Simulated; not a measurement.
Relaxation of GeH2(OH)2 (start shape: tetrahedral; pre-relaxed with PBE0/def2-TZVP). Method: frozen-core MP2/def2-TZVP, restricted.

Input:
```yaml
crystal:
  periodic: [false, false, false]
  atoms:
    - { symbol: Ge, position_ang: [0.233882, 0.0, 0.438924] }
    - { symbol: H, position_ang: [0.092506, 0.0, 1.956866] }
    - { symbol: H, position_ang: [1.674404, 0.0, -0.113218] }
    - { symbol: O, position_ang: [-0.601367, 1.464074, -0.116926] }
    - { symbol: H, position_ang: [-0.398979, 1.700267, -1.024309] }
    - { symbol: O, position_ang: [-0.601367, -1.464074, -0.116926] }
    - { symbol: H, position_ang: [-0.398979, -1.700267, -1.024309] }
basis:
  gaussian: { orbitals: def2-TZVP }
correlation:
  method: mp2
scf:
  omitted_lower_state_checks: [cluster_reference, increment]
magnetization:
  spin_polarized: false
relax:
  f_tol: 0.004
  max_steps: 150
  escape_saddle: false
```

Output:

```
[...]
these checks for a lower state are left out or cut short: cluster_reference, increment
integrals: 0.11 GiB planned
1004 factors; integrals over basis functions are off by at most 4.0e-4 eV
mean field: 0.51 GiB planned
mean field evaluation 1: about -60609.8960 eV, gradient 5.0e1 eV
mean field evaluation 2: about -60610.0355 eV, gradient 5.0e1 eV
mean field evaluation 4: about -60614.3137 eV, gradient 2.8e0 eV
mean field evaluation 8: about -60614.3571 eV, gradient 2.7e-1 eV
mean field evaluation 16: about -60614.3572 eV, gradient 3.5e-6 eV
mean field -60614.35723600 eV, -2227.5365425359 hartree, gradient 3.5e-6 eV, S^2 0.000000; 0 other end points of the search recorded, 0 dependent functions left out
11 core orbitals not correlated
reference -60614.35723600 eV, -2227.5365425359 hartree; 15, 15 occupied and 108, 108 virtual orbitals, 1004 factors
densities: 0.48 GiB planned
second order -19.96081369 eV of doubles, -0.00000000 eV of singles
the calculation of the forces begins
relax step   1: F+E_penalty+E_count = -60634.31804969 eV  Δ(F+E_penalty+E_count) = +0.000e0 eV  max|allowed force component| = 2.539e-1 eV/Å  Δτ_max = 0.0000 Å  (57 SCF iters, accepted)
these checks for a lower state are left out or cut short: starts, cluster_reference, orbital_swaps, neighbouring_geometries, increment
integrals: 0.12 GiB planned
1004 factors; integrals over basis functions are off by at most 3.9e-4 eV
mean field: 0.51 GiB planned
mean field -60614.34810651 eV, -2227.5362070335 hartree, gradient 2.6e-6 eV, S^2 0.000000; 0 other end points of the search recorded, 0 dependent functions left out
11 core orbitals not correlated
reference -60614.34810651 eV, -2227.5362070335 hartree; 15, 15 occupied and 108, 108 virtual orbitals, 1004 factors
densities: 0.48 GiB planned
second order -19.97287688 eV of doubles, -0.00000000 eV of singles
the calculation of the forces begins
mean field evaluation 32: about -60614.3481 eV, gradient 2.6e-6 eV
relax step   2: F+E_penalty+E_count = -60634.32098340 eV  Δ(F+E_penalty+E_count) = -2.934e-3 eV  max|allowed force component| = 5.569e-2 eV/Å  Δτ_max = 0.0115 Å  (57 SCF iters, accepted)
these checks for a lower state are left out or cut short: starts, cluster_reference, orbital_swaps, neighbouring_geometries, increment
integrals: 0.12 GiB planned
1004 factors; integrals over basis functions are off by at most 3.8e-4 eV
mean field: 0.51 GiB planned
mean field -60614.34533908 eV, -2227.5361053323 hartree, gradient 2.6e-6 eV, S^2 0.000000; 0 other end points of the search recorded, 0 dependent functions left out
11 core orbitals not correlated
reference -60614.34533908 eV, -2227.5361053323 hartree; 15, 15 occupied and 108, 108 virtual orbitals, 1004 factors
densities: 0.48 GiB planned
second order -19.97577824 eV of doubles, -0.00000000 eV of singles
the calculation of the forces begins
relax step   3: F+E_penalty+E_count = -60634.32111732 eV  Δ(F+E_penalty+E_count) = -1.339e-4 eV  max|allowed force component| = 1.514e-2 eV/Å  Δτ_max = 0.0043 Å  (57 SCF iters, accepted)
these checks for a lower state are left out or cut short: starts, cluster_reference, orbital_swaps, neighbouring_geometries, increment
integrals: 0.12 GiB planned
1004 factors; integrals over basis functions are off by at most 3.8e-4 eV
mean field: 0.51 GiB planned
mean field -60614.34447004 eV, -2227.5360733957 hartree, gradient 2.6e-6 eV, S^2 0.000000; 0 other end points of the search recorded, 0 dependent functions left out
11 core orbitals not correlated
reference -60614.34447004 eV, -2227.5360733957 hartree; 15, 15 occupied and 108, 108 virtual orbitals, 1004 factors
densities: 0.48 GiB planned
second order -19.97666776 eV of doubles, -0.00000000 eV of singles
the calculation of the forces begins
relax step   4: F+E_penalty+E_count = -60634.32113780 eV  Δ(F+E_penalty+E_count) = -2.048e-5 eV  max|allowed force component| = 9.776e-3 eV/Å  Δτ_max = 0.0013 Å  (57 SCF iters, accepted)
these checks for a lower state are left out or cut short: starts, cluster_reference, orbital_swaps, neighbouring_geometries, increment
integrals: 0.12 GiB planned
1004 factors; integrals over basis functions are off by at most 3.8e-4 eV
mean field: 0.51 GiB planned
mean field evaluation 64: about -60614.3436 eV, gradient 2.4e-3 eV
mean field -60614.34366902 eV, -2227.5360439589 hartree, gradient 2.6e-6 eV, S^2 0.000000; 0 other end points of the search recorded, 0 dependent functions left out
11 core orbitals not correlated
reference -60614.34366902 eV, -2227.5360439589 hartree; 15, 15 occupied and 108, 108 virtual orbitals, 1004 factors
densities: 0.48 GiB planned
second order -19.97748193 eV of doubles, -0.00000000 eV of singles
the calculation of the forces begins
relax step   5: F+E_penalty+E_count = -60634.32115096 eV  Δ(F+E_penalty+E_count) = -1.315e-5 eV  max|allowed force component| = 1.789e-3 eV/Å  Δτ_max = 0.0028 Å  (57 SCF iters, accepted)
these checks for a lower state are left out or cut short: cluster_reference, increment
integrals: 0.12 GiB planned
1004 factors; integrals over basis functions are off by at most 3.8e-4 eV
mean field: 0.51 GiB planned
mean field evaluation 96: about -60614.3437 eV, gradient 9.6e-3 eV
mean field -60614.34366902 eV, -2227.5360439589 hartree, gradient 2.6e-6 eV, S^2 0.000000; 1 other end points of the search recorded, 0 dependent functions left out
11 core orbitals not correlated
reference -60614.34366902 eV, -2227.5360439589 hartree; 15, 15 occupied and 108, 108 virtual orbitals, 1004 factors
densities: 0.48 GiB planned
second order -19.97748193 eV of doubles, -0.00000000 eV of singles
the calculation of the forces begins
Total energy: -60634.32115096 eV, -2228.2702028786 hartree
Atom 0 at     0.235317     0.000000     0.438688 Å, force    -0.000652    -0.000000    -0.000039 eV/Å
Atom 1 at     0.094479     0.000000     1.947833 Å, force     0.000412     0.000000     0.000011 eV/Å
Atom 2 at     1.667360    -0.000000    -0.106299 Å, force    -0.000493     0.000000    -0.000038 eV/Å
Atom 3 at    -0.597833     1.467687    -0.112318 Å, force     0.000425    -0.000060    -0.001756 eV/Å
Atom 4 at    -0.400695     1.696503    -1.027742 Å, force    -0.000059    -0.001193     0.001789 eV/Å
Atom 5 at    -0.597833    -1.467687    -0.112318 Å, force     0.000425     0.000060    -0.001756 eV/Å
Atom 6 at    -0.400695    -1.696503    -1.027742 Å, force    -0.000059     0.001193     0.001789 eV/Å
Dipole moment:     0.389768     0.000000    -0.403933 e Å
Checks for a lower state left out: cluster_reference, increment
```

Vibrations at the relaxed geometry, end of the output:

```
densities: 0.48 GiB planned
second order -19.98045291 eV of doubles, -0.00000000 eV of singles
the calculation of the forces begins
Total energy: -60634.32115096 eV, -2228.2702028786 hartree
Atom 0 at     0.235317     0.000000     0.438688 Å, force    -0.000650     0.000000    -0.000039 eV/Å
Atom 1 at     0.094479     0.000000     1.947833 Å, force     0.000412     0.000000     0.000011 eV/Å
Atom 2 at     1.667360     0.000000    -0.106299 Å, force    -0.000494    -0.000000    -0.000038 eV/Å
Atom 3 at    -0.597833     1.467687    -0.112318 Å, force     0.000424    -0.000059    -0.001755 eV/Å
Atom 4 at    -0.400695     1.696503    -1.027742 Å, force    -0.000058    -0.001193     0.001788 eV/Å
Atom 5 at    -0.597833    -1.467687    -0.112318 Å, force     0.000424     0.000059    -0.001755 eV/Å
Atom 6 at    -0.400695    -1.696503    -1.027742 Å, force    -0.000058     0.001193     0.001788 eV/Å
Dipole moment:     0.389768     0.000000    -0.403933 e Å
Vibrations: 48.41 238.72 272.98 544.99 701.04 714.39 722.37 845.18 881.82 909.32 933.04 2211.12 2300.15 3854.41 3855.86 cm⁻¹, zero-point energy 1.179945 eV
Checks for a lower state left out: cluster_reference, increment
```

Outcome: the intended bonds are there, in a shape that is tetrahedral; minimum. Another start of this set ends 1.40 kcal/mol lower at this level (tetrahedral; that end against this one: another conformation, H–O–Ge–O torsions 62/63° against 80°; C2). Bonds are judged by distance (1.2 times the sum of covalent radii, 1.32 for bridging hydrogen, 1.5 where pieces are held stiffly; atoms across a flat four-ring of two O, N, S or halogen bridges, and doubly bridged s-block atoms, are not joined).
